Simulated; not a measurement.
Bond length: PBE against PBE0 for 12 species with C–H bonds (Å; each level at its own relaxed geometries; where no basis is named, def2-TZVP; DFT functionals carry a dispersion term only where D3 is named).

```json
[
 {"species": "GeF3(CH3), singlet", "quantity": "mean C–H bond", "PBE": "1.096"},
 {"species": "C3H8Si2, C1C[Si][SiH2]C1 (C1), singlet", "quantity": "mean C–H bond", "PBE": "1.106"},
 {"species": "C2H6F2Si2, C=[Si](C)[SiH](F)F (C1), singlet", "quantity": "mean C–H bond", "PBE": "1.096"},
 {"species": "C2H6F2Si (SMILES C[SiH2]C(F)F), singlet", "quantity": "mean C–H bond", "PBE": "1.100"},
 {"species": "C2H6Ge2 (SMILES [GeH3][GeH]1[CH]=[CH]1), singlet", "quantity": "mean C–H bond", "PBE": "1.091"},
 {"species": "C2H7AlO (SMILES C[O][AlH][CH3]), singlet", "quantity": "mean C–H bond", "PBE": "1.102"},
 {"species": "C2H5AlO (SMILES C=[CH][AlH][OH]), singlet", "quantity": "mean C–H bond", "PBE": "1.096"},
 {"species": "C2H8Ge2 (SMILES [GeH3]/[CH]=[CH]/[GeH3]), singlet", "quantity": "mean C–H bond", "PBE": "1.097"},
 {"species": "C2H7NSi (SMILES C=C[SiH2]N), singlet", "quantity": "mean C–H bond", "PBE": "1.095"},
 {"species": "CH8Si3 (SMILES C1[SiH2][SiH2][SiH2]1), singlet", "quantity": "mean C–H bond", "PBE": "1.100"},
 {"species": "C2H10Si2 (SMILES C[SiH2]C[SiH3]), singlet", "quantity": "mean C–H bond", "PBE": "1.101"},
 {"species": "CH8OSi2 (SMILES OC[SiH2][SiH3]), singlet", "quantity": "mean C–H bond", "PBE": "1.104"}
]
```

Q: Predict the sign and size of the difference between PBE and PBE0 for these rows.

A: Over these rows PBE lies above PBE0 in 12 and below it in 0. Mean signed difference +0.007 Å (median +0.007), mean absolute 0.007 Å. Range: +0.007 (GeF3(CH3), singlet) to +0.008 (C3H8Si2, C1C[Si][SiH2]C1 (C1), singlet); nearest: GeF3(CH3), singlet; C2H6F2Si2, C=[Si](C)[SiH](F)F (C1), singlet; C2H6F2Si (SMILES C[SiH2]C(F)F), singlet; C2H7AlO (SMILES C[O][AlH][CH3]), singlet; C2H7NSi (SMILES C=C[SiH2]N), singlet; CH8Si3 (SMILES C1[SiH2][SiH2][SiH2]1), singlet; C2H10Si2 (SMILES C[SiH2]C[SiH3]), singlet; CH8OSi2 (SMILES OC[SiH2][SiH3]), singlet.

```csv
species,quantity,PBE,PBE0,PBE − PBE0
"GeF3(CH3), singlet",mean C–H bond,1.096,1.089,+0.007
"C2H6F2Si2, C=[Si](C)[SiH](F)F (C1), singlet",mean C–H bond,1.096,1.089,+0.007
"C2H6F2Si (SMILES C[SiH2]C(F)F), singlet",mean C–H bond,1.100,1.093,+0.007
"C2H7AlO (SMILES C[O][AlH][CH3]), singlet",mean C–H bond,1.102,1.095,+0.007
"C2H7NSi (SMILES C=C[SiH2]N), singlet",mean C–H bond,1.095,1.088,+0.007
"CH8Si3 (SMILES C1[SiH2][SiH2][SiH2]1), singlet",mean C–H bond,1.100,1.093,+0.007
"C2H10Si2 (SMILES C[SiH2]C[SiH3]), singlet",mean C–H bond,1.101,1.094,+0.007
"CH8OSi2 (SMILES OC[SiH2][SiH3]), singlet",mean C–H bond,1.104,1.096,+0.007
"C3H8Si2, C1C[Si][SiH2]C1 (C1), singlet",mean C–H bond,1.106,1.098,+0.008
"C2H6Ge2 (SMILES [GeH3][GeH]1[CH]=[CH]1), singlet",mean C–H bond,1.091,1.083,+0.008
"C2H5AlO (SMILES C=[CH][AlH][OH]), singlet",mean C–H bond,1.096,1.089,+0.008
"C2H8Ge2 (SMILES [GeH3]/[CH]=[CH]/[GeH3]), singlet",mean C–H bond,1.097,1.090,+0.008
```

PBE0 is itself an approximate functional, so these are differences between two approximations. How the rows were picked: each rests on the lowest structure that PBE0 found for a species, here main-group singlets alone whose bonds of this kind lie within 0.06 Å of each other, and only if it has the bonds drawn (isomer and cluster sets apart). 211 such values of this class stand on points that pass the checks (modes over 15 cm⁻¹, clear bonding, no singlet with degenerate open orbitals and, where defined, T1 under 0.022 for singlets or 0.03 for open shells and <S²> within 0.1 of the pure value); species with a large T1 in CCSD(T) are not taken. For 206 of them PBE reaches like points (same bonds, angles within 12°, torsions within 30°, angle sums at three-coordinate atoms within 8°) that pass too; the other 5 are left out, so the spread may be understated. These 12, one a species, are a random draw from those not tabulated elsewhere. Differences are taken before rounding.

C2H5AlO (SMILES C=[CH][AlH][OH]), singlet: The multiplicity was held at 1; other spin states were not compared, and one may lie lower.
